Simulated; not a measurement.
Someone meant to run PBE/6-311G** on HSe, charge -1, singlet, geometry from GFN2-xTB (a state made from the parent by changing its charge) (a gas-phase anion, which may not be bound at this level).

The program was given this input:
Input:
```yaml
crystal:
  atoms:
    - {symbol: Se, position_ang: [-0.00000000, -0.00000000, -0.03928507]}
    - {symbol: H, position_ang: [0.00000000, 0.00000000, 1.33569224]}
basis:
  gaussian:
    orbitals: 6-311G__.json
hamiltonian:
  xc: pbe
total_charge: -1
```
The basis file holds 6-311G** in the JSON format of the Basis Set Exchange.

It wrote (shortened):

```
Error: YAML parse error: error: line 2 column 3: crystal: missing field `lattice` (a structure is typed as `lattice` and `atoms`, a molecule's as `atoms` in Å alone, or read from a run's directory, `checkpoint`)
 --> <input>:2:3
  |
1 | crystal:
2 |   atoms:
  |   ^ crystal: missing field `lattice` (a structure is typed as `lattice` and `atoms`, a molecule's as `atoms` in Å alone, or read from a run's directory, `checkpoint`)
3 |     - {symbol: Se, position_ang: [-0.00000000, -0.00000000, -0.0392…
4 |     - {symbol: H, position_ang: [0.00000000, 0.00000000, 1.33569224…
  |
```

Task: What went wrong, and how is it mended?

Result: periodic was left out. The program stops before any SCF cycle: `Error: YAML parse error: error: line 2 column 3: crystal: missing field 'lattice' (a structure is typed as 'lattice' and 'atoms', a molecule's as 'atoms' in Å alone, or read from a run's directory, 'checkpoint')`. Mend: periodic: [false, false, false].
```diff
 crystal:
+  periodic: [false, false, false]
   atoms:
```
The mended run converges to -2401.78379 Eh.
